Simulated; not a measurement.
Species: Tm III. Configuration: [Xe] 4f13.

Calculated with a radial shooting solver on a logarithmic mesh with Libxc functionals: non-relativistic Kohn-Sham, BLYP, spin-polarised, spherical densities, point nucleus; open shells are filled with parallel spins first (spin-orbit coupling, left out, can overturn this in heavy ions); relativity is left out, which matters for an element this heavy.

Energy parts (eV):
| part | energy |
|---|---|
| total | -352225.56 |
| kinetic | 352140.08 |
| electron-nucleus | -837390.31 |
| Hartree | 140458.54 |
| exchange-correlation | -7433.87 |

Orbitals (lengths in bohr, moments of r in powers of bohr; <r^-3> diverges for s and p1/2; r(90%) holds 90 % of the orbital's charge):
orbital  occ.  eigenvalue (eV)  r(90%)  <r^-3>
1s up       1        -55098.41  0.0390       -
1s down     1        -55098.41  0.0390       -
2s up       1        -8920.169   0.143       -
2s down     1        -8920.148   0.143       -
2p up       3        -8521.538   0.127   11370
2p down     3        -8521.526   0.127   11370
3s up       1        -1998.522   0.348       -
3s down     1        -1997.971   0.348       -
3p up       3        -1817.166   0.340    2378
3p down     3        -1816.666   0.340    2379
3d up       5        -1479.050   0.312   413.6
3d down     5        -1478.692   0.312   413.8
4s up       1        -392.2693   0.770       -
4s down     1        -391.3519   0.770       -
4p up       3        -319.0249   0.795   527.7
4p down     3        -318.1140   0.795   527.3
4d up       5        -187.0066   0.863   77.85
4d down     5        -186.1087   0.863   77.77
5s up       1         -58.6434    1.94       -
5s down     1         -58.3119    1.94       -
5p up       3         -39.4751    2.24   63.64
5p down     3         -39.2221    2.25   63.03
4f up       7         -21.5456    1.31   12.23
4f down     6         -20.7516    1.33   12.14
6s up       0         -14.1484    4.97       -
6s down     0         -14.1132    4.98       -
5d up       0         -13.9396    3.77   3.539
5d down     0         -13.8572    3.78   3.475

The highest occupied level is 4f down at -20.752 eV. The density falls to 0.001 e/bohr^3 at r = 3.34 bohr. For comparison, the ionisation energy in NIST's Atomic Spectra Database is 23.66 eV (semi-empirical). In exact Kohn-Sham theory the highest level is minus the ionisation energy, but local and semilocal functionals leave it too shallow, through self-interaction and a potential that decays too fast; potentials with the right tail come closer. The electron density at the nucleus is 2.346e+05 e/bohr^3. Summed over all electrons, <r^2> = 37.43 bohr^2, which gives a Langevin (diamagnetic) susceptibility term of -29.6 x 10^-6 cm^3/mol. Spin moment in Bohr magnetons: 1.

Run time: the run behind this took 0.35 s of wall time on one thread (processor not recorded).
